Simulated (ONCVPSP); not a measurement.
# Plane-wave convergence, ONCV potential for iron (Fe)

```json
{"Element": "iron (Fe)", "Generator": "ONCVPSP 4.0.1", "Type": "optimised norm-conserving Vanderbilt (ONCV)", "Functional": "PBE", "Relativity": "scalar-relativistic", "Frozen core": "[Ar]", "Valence charge": "8", "Reference configuration": "3d6 4s1 (charge +1)", "Partial waves": "4s: rc 2.10 bohr, ncon 4, nbas 7, qcut 3.2 1/bohr, 2 projectors, debl 1.3 Ha; p scattering state at 0.34 Ha: rc 1.85 bohr, ncon 4, nbas 9, qcut 4.2 1/bohr, 2 projectors, debl 1.4 Ha; 3d: rc 1.05 bohr, ncon 4, nbas 8, qcut 13.4 1/bohr, 2 projectors, debl 1.7 Ha", "Local potential": "polynomial inside 0.75 bohr (lpopt 5, dvloc0 2 Ha)", "Core correction": "Teter function, fcfact 1.5, rcfact 1.4"}
```

For each optimised wave give the share of its norm inside rc, the residual kinetic energy above qcut (Ha) and the cutoffs (Ha) for errors of 10, 1, 0.1 and 0.01 mHa per electron.

```tsv
wave	norm inside rc	residual KE	10 mHa	1 mHa	0.1 mHa	0.01 mHa
4s	0.288	4.7e-04	3.0	4.7	9.3	20.3
s projector 2	0.221	5.3e-03	4.8	19.1	37.3	43.9
p projector 1	0.100	4.7e-04	1.9	5.3	65.0	81.6
p projector 2	0.205	4.0e-02	13.1	65.6	101.5	130.5
3d	0.562	3.3e-05	62.6	74.8	84.7	155.7
d projector 2	0.120	3.2e-05	59.9	73.9	85.1	113.4
```

The occupied waves need 75 Ha and 85 Ha for 1 and 0.1 mHa. Note: ghosts flagged at negative energy: s at -184.7 eV, p at -359.4 eV, p at -35.9 eV; no localised positive-energy state flagged. A true bound ghost makes a file unfit for plane-wave use.

The ONCVPSP run behind this took 3.3 s of wall time on one thread (processor not recorded).
